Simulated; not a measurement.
A geometry optimisation was started from the structure below. Si(CH3)2, start shape: bent 120.

```xyz
9

Si     0.0000     0.0000    -0.9569
C      1.6282     0.0000    -0.0168
H      1.4295     0.0000     1.0549
H      2.2001    -0.8898    -0.2798
H      2.2001     0.8898    -0.2798
C     -1.6282     0.0000    -0.0168
H     -2.4570     0.0000    -0.7247
H     -1.6864    -0.8898     0.6100
H     -1.6864     0.8898     0.6100
```
Charge 0, spin multiplicity 1.

Calculation: PBE/def2-TZVP, restricted as run.

After 8 energy evaluations the energy has fallen by 10.2 kcal/mol and the intended bonds are there, in a shape that is bent, 99°. The end point (Cs): first-order saddle, 113i cm⁻¹. The lowest imaginary mode moves mainly H4, H5, H3. The symmetry of the start probably held the run here.
Followed downhill from there, the structure relaxes by a further 0.37 kcal/mol and now the bonds are those of the previous point, in a shape that is bent, 98° (now against before: another conformation, C–Si–C–H torsions 36/81/163° against 0/58/124/180°). The end point (C2): minimum.

Final distances Si1–C2 1.910 Å, Si1–C6 1.910 Å; angles at Si1 98°.

Bonds are judged by distance (1.2 times the sum of covalent radii, 1.32 for bridging hydrogen, 1.5 where pieces are held stiffly; atoms across a flat four-ring of two O, N, S or halogen bridges, and doubly bridged s-block atoms, are not joined).
